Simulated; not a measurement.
```yaml
crystal:
  periodic: [false, false, false]
  atoms:
    - {symbol: O, position_ang: [1.365890, -1.682992, -1.366759]}
    - {symbol: C, position_ang: [0.724278, -0.795705, -0.887925]}
    - {symbol: C, position_ang: [0.294836, -0.682177, 0.602216]}
    - {symbol: C, position_ang: [-0.570135, 0.590966, 0.696838]}
    - {symbol: Al, position_ang: [-0.268981, 0.966359, -1.217417]}
    - {symbol: H, position_ang: [-0.228471, -1.601240, 0.885647]}
    - {symbol: H, position_ang: [1.207212, -0.631148, 1.206570]}
    - {symbol: H, position_ang: [-1.606520, 0.384689, 0.973349]}
    - {symbol: H, position_ang: [-0.191989, 1.324206, 1.411128]}
    - {symbol: H, position_ang: [-0.643121, 2.075939, -2.300647]}
basis:
  gaussian: {orbitals: def2-mTZVP, fitting: {mean_field: cc-pVTZ-jkfit}}
hamiltonian: {xc: {name: RPBE}, dispersion: d3bj}
multiplicity: 3
output: {forces: true}
```

```sh
$ dft run in.yaml --threads 2 --pin off --events-out ev --progress --plain --max-ram 4352MiB
```

Shortened log:

```
Error: YAML parse error: error: line 17 column 1: unknown field `multiplicity`, expected one of crystal, accuracy, basis, kpoints, hamiltonian, magnetization, projection, total_charge, correlation, batch, efield, external_charges, scf, relax, neb, saddle, md, ramp, phonons, dielectric, real_time, elastic, magnetic_configurations, gw, evaluate, workflow, output, checkpoint, execution
15 |   gaussian: {orbitals: def2-mTZVP, fitting: {mean_field: cc-pVTZ-…
16 | hamiltonian: {xc: {name: RPBE}, dispersion: d3bj}
17 | multiplicity: 3
18 | output: {forces: true}
```

Something in this input is off. What?

The input holds a key that doesn't belong there. The program refused the input.
